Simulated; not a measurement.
Reaction (alkene loss): `CC(C)O[Si]O` → `O[Si]O` + `C=CC`

Computed with an electronic-structure code on PBE0-D4/def2-TZVP structures; ΔE is electronic, products minus reactants. CCSD(T)/CBS adds triple-zeta CCSD(T) − MP2 to the extrapolated MP2 energy (def2 sets, frozen cores). This one scheme is used for every species. Functionals use def2-TZVPP. Each species was taken in one conformer, which may not be the lowest.

`CC(C)O[Si]O`:

Cartesian coordinates in Å:
```
C -0.575 0.711 -1.355
C -0.269 -0.342 -0.312
C 0.966 -1.151 -0.645
O -0.069 0.303 0.943
Si -1.012 0.032 2.276
O -0.279 1.046 3.345
H -1.474 1.270 -1.089
H 0.257 1.416 -1.434
H -0.732 0.250 -2.333
H -1.130 -1.023 -0.231
H 0.847 -1.658 -1.605
H 1.840 -0.497 -0.704
H 1.153 -1.904 0.123
H 0.477 1.548 3.022
```

`O[Si]O`:

Z-matrix (Å, degrees):
```
O
Si 1 1.642
H 1 0.964 2 117.5
O 2 1.663 1 99.4 3 0.0
H 4 0.960 2 116.1 1 180.0
```

`C=CC`:

Z-matrix (Å, degrees):
```
C
C 1 1.490
H 1 1.095 2 111.0
H 1 1.095 2 111.0 3 118.3
H 1 1.092 2 111.5 3 -120.8
C 2 1.325 1 125.1 3 120.8
H 2 1.088 1 116.2 3 -59.2
H 6 1.084 2 121.6 1 -180.0
H 6 1.086 2 121.4 1 0.0
```

CCSD(T)/CBS gives +69.1 kJ/mol.

Problem. Another level gave +60.6 kJ/mol. Which?
A. B97M-V/def2-TZVPP
B. BLYP/def2-TZVPP
C. B2PLYP/def2-TZVPP
D. PBE0-D4/def2-TZVPP

Solution. C. B2PLYP 60.6, B97M-V 73.9, BLYP 35.6, PBE0-D4 83.9 kJ/mol.

Largest T1 diagnostic among the species: 0.015.

From BLYP to BHLYP (50 % exact exchange), in def2-TZVPP and without D4, ΔE moves by +27.8 kJ/mol. In def2-TZVPP, CCSD(T) changes the Hartree–Fock value by +21.6 kJ/mol (the triples alone add +1.8 kJ/mol) and MP2 changes it by +26.9 kJ/mol. Leaving LDA and LC-ωPBE aside and taking each functional with its dispersion term where it has one, the values, not all of them listed here, spread over 26.3 kJ/mol, from BLYP-D4 to ωB97X-V. LDA lies +45.1 kJ/mol from PBE without D4.

CCSD(T)/CBS has its own doubt, a few kJ/mol and more with outer-core shells, so smaller differences from it don't rank the levels.

Wall times of runs on species here (5 to 14 atoms): BLYP-D4/def2-TZVPP single point (3 runs), 0.55 to 2.7 s each on 2 to 4 threads; PBE0-D4/def2-TZVPP single point (3 runs), 0.6 to 4 s each on 2 to 4 threads; B97M-V/def2-TZVPP single point (3 runs), 1.8 to 12 s each on 2 to 4 threads; LC-wPBE/def2-TZVPP single point, 3.3 s on 4 threads; PBE0-D4/def2-TZVP relaxation (3 runs), 5.5 to 32 s each on 2 to 4 threads; PBE0-D4/def2-TZVP vibrational analysis (3 runs), 16 s to 3.8 min each on 2 to 4 threads. The processor was Arm Neoverse V2 (where recorded). Some hosts were shared, so the times are rough. The program was a development build.
